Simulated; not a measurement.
The numbers below are computed, except where a source is named.
All-electron atom: neutral argon in [Ar] (the NIST ground configuration). Code: a radial shooting solver on a logarithmic mesh with Libxc functionals. Model: non-relativistic Kohn-Sham, r2SCAN, spin-unpolarised, spherical densities, point nucleus; meta-GGA in the generalised Kohn-Sham scheme.

Normalised radial functions P(r) = r R(r), r in bohr:

```
   r/bohr * 3s, o 3p (the largest magnitude, 0.905, reaches the edge; | marks zero, & curves that meet)
 0.003145                             o*
 0.003998                             o *
 0.005123                             o *
 0.006512                             o *
 0.008279                             o  *
  0.01061                             o   *
  0.01349                             o   *
  0.01715                             o    *
  0.02197                             |o    *
  0.02793                             |o     *
  0.03551                             |o     *
   0.0455                             | o    *
  0.05784                             |  o   *
  0.07353                             |    o*
  0.09423                             |  *  o
   0.1198                            *|       o
   0.1523                        *    |         o
   0.1951                   *         |          o
   0.2481                *            |          o
   0.3154                *            |         o
   0.4041                    *        |    o
   0.5137                           o *
   0.6531                   o         |          *
   0.8302            o                |                    *
    1.064      o                      |                          *
    1.353     o                       |                          *
    1.719       o                     |                    *
    2.203             o               |            *
    2.801                  o          |      *
    3.561                       o     |  *
    4.563                           o |*
    5.801                            o*
```

3s: eigenvalue -25.173 eV, 2 radial nodes at r = 0.114, 0.518 bohr, <r> = 1.42 bohr, 90 % of the charge inside 2.16 bohr. 3p: eigenvalue -10.727 eV, 1 radial node at r = 0.489 bohr, <r> = 1.66 bohr, 90 % of the charge inside 2.62 bohr.

The run behind this took 0.05 s of wall time on one thread (processor not recorded).
